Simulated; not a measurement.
The gradient vanishes at this geometry of CH8Si3.

```xyz
12

C      0.7557    -1.1447    -0.0460
Si     0.8729     0.3549     1.1223
Si    -0.7110    -0.6002    -1.1321
Si    -0.9401     1.4239     0.0572
H      2.1833     1.0576     1.0225
H      0.6548    -0.0129     2.5499
H      1.6699    -1.2924    -0.6257
H      0.5531    -2.0746     0.4903
H     -0.3400    -0.4639    -2.5691
H     -1.8685    -1.5345    -1.0416
H     -0.6464     2.6818    -0.6820
H     -2.1838     1.6050     0.8543
```
Charge 0, spin multiplicity 1.

Problem. Minimum or saddle, according to PBE0/def2-TZVP, restricted?

Solution. First-order saddle, 86i cm⁻¹. Modes (cm⁻¹): 86i, 278, 305, 314, 398, 428 (the lowest ones). The lowest imaginary mode moves mainly H8, H7, H10, H5, H6. Stepping along it and relaxing lowers the energy by 1.08 kcal/mol: the bonds are kept (that point against this one: another conformation, Si–C–Si–Si torsions 25° against 0°), and the point group is then Cs (minimum).
